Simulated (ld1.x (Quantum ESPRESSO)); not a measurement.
# Building the ultrasoft potential for vanadium (V) (PBE, scalar-relativistic).

vanadium, ultrasoft, made with ld1.x (Quantum ESPRESSO) 7.5 (PBE, scalar-relativistic). Core [Ne], reference 3s2 3p6 3d3 4s0 4p0 (charge +2). Waves: 3s (bound): rcut 1.30, rcutus 1.70 bohr; 4s (bound, empty): rcut 1.30, rcutus 1.70 bohr; 3p (bound): rcut 1.35, rcutus 1.70 bohr; 4p (bound, empty): rcut 1.35, rcutus 1.70 bohr; 3d (bound): rcut 1.05, rcutus 1.40 bohr; 3d channel at 1.95 Ry: rcut 1.05, rcutus 1.40 bohr. Local part: all-electron potential smoothed inside 1.60 bohr (lloc = -1). Core correction: a·sin(br)/r model core inside 1.25 bohr. Augmentation charge: built from norm-conserving waves at rcut, not smoothed further.

Results:

* Configuration tests: test run stopped at test 1 of 7 (negative rho)
* Lowest eigenvalue of the overlap operator: 0.05 (s channel)

A Bessel basis up to 400 Ry misses an occupied level by 1.72 Ry, so cutoffs and ghosts were not judged.

Generation and tests took about 1.7 s on one core of a shared server CPU.
